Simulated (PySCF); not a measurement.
A series of related molecules.

All values: wB97X-D/def2-SVPD (PySCF) at GFN2-xTB geometries, gas phase, one conformer each. Core orbitals are frozen in the response; Δα² is half the sum of the squared differences of the principal polarisabilities.

(1) Rank by mean static polarisability, highest first.
A. `C(O)c1cccs1`
B. `[SiH3]N([SiH3])C1=CC=CS1`
C. `CC#Cc1cccs1`
D. `OC1=CC=CS1`
E. `CS(=O)(=O)c1cccs1`
F. `COC(=O)c1cccs1`

(2) Rank by polarisability anisotropy Δα, highest first.
A. `[CH3:1][S:2](=[O:3])(=[O:4])[c:5]1[cH:6][cH:7][cH:8][s:9]1` with C1–S2–C5–C6 116°
B. `[CH3:1][S:2][c:3]1[cH:4][cH:5][cH:6][s:7]1` with C1–S2–C3–C4 180° (2-(methylthio)thiophene)
C. `[SiH3:1][S:2][c:3]1[cH:4][cH:5][cH:6][s:7]1` with Si1–S2–C3–C4 -176°
D. `[CH2:1]=[CH:2][CH2:3][c:4]1[cH:5][cH:6][cH:7][s:8]1` with C1–C2–C3–C4 -122°, C2–C3–C4–C5 79°
E. `[SiH3]N([SiH3])c1cccs1`
F. `[OH:1][CH2:2][c:3]1[cH:4][cH:5][cH:6][s:7]1` with H–O1–C2–C3 59°, O1–C2–C3–C4 85° (2-thiophenemethanol)

(3) Rank by HOMO–LUMO gap, highest first.
A. `Oc1cccs1`
B. `c1(cccs1)C=O`
C. `CS(=O)(=O)c1cccs1`
D. `[SiH3]SC1=CC=CS1`
E. `COC(=O)c1cccs1`
F. `CC#Cc1cccs1`

## Answers

(1) B (18.00 Å³), C (15.43 Å³), E (14.67 Å³), F (14.05 Å³), A (11.65 Å³), D (9.82 Å³).

(2) C (9.34 Å³), E (8.40 Å³), B (8.18 Å³), D (6.92 Å³), A (5.99 Å³), F (4.94 Å³).

(3) C (9.71 eV), A (9.42 eV), E (9.13 eV), D (8.97 eV), B (8.82 eV), F (8.67 eV).

All values together:

```
                SMILES    formula  μ (D)  HOMO (eV)  LUMO (eV)  α (Å³)  Δα (Å³)  electrons  α per electron (Å³)
              Oc1cccs1     C4H4OS   0.75      -8.06       1.35    9.82     4.89         52                0.189
            N#Cc1cccs1     C5H3NS   4.87      -9.30      -0.18   11.67     7.80         56                0.208
[SiH3]N([SiH3])c1cccs1  C4H9NSSi2   0.81      -7.63       1.47   18.00     8.40         84                0.214
             CSc1cccs1     C5H6S2   0.96      -7.63       1.23   14.20     8.18         68                0.209
             OCc1cccs1     C5H6OS   1.43      -8.76       1.03   11.65     4.94         60                0.194
     CS(=O)(=O)c1cccs1   C5H6O2S2   5.12      -9.53       0.18   14.67     5.99         84                0.175
             CNc1cccs1     C5H7NS   1.76      -7.30       1.74   12.56     6.50         60                0.209
           C=CCc1cccs1      C7H8S   0.55      -8.41       1.22   14.53     6.92         66                0.220
            O=Cc1cccs1     C5H4OS   3.65      -9.26      -0.44   11.69     7.35         58                0.202
        [SiH3]Sc1cccs1   C4H6S2Si   1.01      -7.87       1.10   16.34     9.34         76                0.215
        COC(=O)c1cccs1    C6H6O2S   1.84      -9.06       0.07   14.05     8.47         74                0.190
           CC#Cc1cccs1      C7H6S   0.74      -7.99       0.68   15.43    12.58         64                0.241
```

Conformers: `[OH:1][c:2]1[cH:3][cH:4][cH:5][s:6]1` with H–O1–C2–C3 180°; `[CH3:1][S:2][c:3]1[cH:4][cH:5][cH:6][s:7]1` with C1–S2–C3–C4 180°; `[OH:1][CH2:2][c:3]1[cH:4][cH:5][cH:6][s:7]1` with H–O1–C2–C3 59°, O1–C2–C3–C4 85°; `[CH3:1][S:2](=[O:3])(=[O:4])[c:5]1[cH:6][cH:7][cH:8][s:9]1` with C1–S2–C5–C6 116°; `[CH3:1][NH:2][c:3]1[cH:4][cH:5][cH:6][s:7]1` with C1–N2–C3–C4 -20°; `[CH2:1]=[CH:2][CH2:3][c:4]1[cH:5][cH:6][cH:7][s:8]1` with C1–C2–C3–C4 -122°, C2–C3–C4–C5 79°; `[O:1]=[CH:2][c:3]1[cH:4][cH:5][cH:6][s:7]1` with O1–C2–C3–C4 0°; `[SiH3:1][S:2][c:3]1[cH:4][cH:5][cH:6][s:7]1` with Si1–S2–C3–C4 -176°; `[CH3:1][O:2][C:3](=[O:4])[c:5]1[cH:6][cH:7][cH:8][s:9]1` with C1–O2–C3–O4 1°, O2–C3–C5–C6 180°.

Problem. How closely does the mean polarisability follow the number of electrons in this set?

Solution. The correlation coefficient is 0.85; α per electron runs from 0.175 to 0.241 Å³.

Timing: 12 timed runs behind this (TDDFT wB97X-D/def2-SVPD; inputs of 10 to 17 atoms) took 18 s to 1.8 min of wall time each (median 39 s), on one thread (processor not recorded).
